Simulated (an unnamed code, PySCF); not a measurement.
Here is a job for the unnamed code.
Unnamed-code input:
```yaml
crystal:
  periodic: [false, false, false]
  atoms:
    - {symbol: N, position_ang: [2.24411395, -0.28895248, 0.14635090]}
    - {symbol: C, position_ang: [0.93211358, -0.12001910, 0.06078820]}
    - {symbol: C, position_ang: [0.32522718, 1.08739034, 0.52467579]}
    - {symbol: C, position_ang: [-1.03079922, 1.25059773, 0.43116173]}
    - {symbol: C, position_ang: [-1.82871119, 0.23546515, -0.11926022]}
    - {symbol: C, position_ang: [-1.24912091, -0.95703484, -0.57984774]}
    - {symbol: C, position_ang: [0.10468008, -1.14274527, -0.49663919]}
    - {symbol: H, position_ang: [2.68392774, -1.14050543, -0.17937025]}
    - {symbol: H, position_ang: [2.83917703, 0.42934956, 0.53956200]}
    - {symbol: H, position_ang: [0.95089633, 1.85997375, 0.94584035]}
    - {symbol: H, position_ang: [-1.49248941, 2.16122649, 0.78053840]}
    - {symbol: H, position_ang: [-2.89732765, 0.37306038, -0.18895052]}
    - {symbol: H, position_ang: [-1.87704784, -1.72736433, -1.00028428]}
    - {symbol: H, position_ang: [0.56372906, -2.05499716, -0.84706338]}
basis:
  gaussian:
    orbitals: def2-SVP
hamiltonian:
  xc: hf
total_charge: 1
magnetization: {spin_polarized: true, initial_magnetization: 1}
accuracy: high
```

Task: Write the same job for PySCF.

Result: One answer among several that fit: 
```python
from pyscf import gto, scf

mol = gto.M(
    atom='''
N     2.244114   -0.288952    0.146351
C     0.932114   -0.120019    0.060788
C     0.325227    1.087390    0.524676
C    -1.030799    1.250598    0.431162
C    -1.828711    0.235465   -0.119260
C    -1.249121   -0.957035   -0.579848
C     0.104680   -1.142745   -0.496639
H     2.683928   -1.140505   -0.179370
H     2.839177    0.429350    0.539562
H     0.950896    1.859974    0.945840
H    -1.492489    2.161226    0.780538
H    -2.897328    0.373060   -0.188951
H    -1.877048   -1.727364   -1.000284
H     0.563729   -2.054997   -0.847063
''',
    basis='def2-svp',
    charge=1,
    spin=1,
    verbose=4,
)

mf = scf.UHF(mol)
mf.kernel()
```

Both were run: the unnamed code gave -285.298959 Eh and PySCF -285.298959 Eh, 0.000 mEh apart.
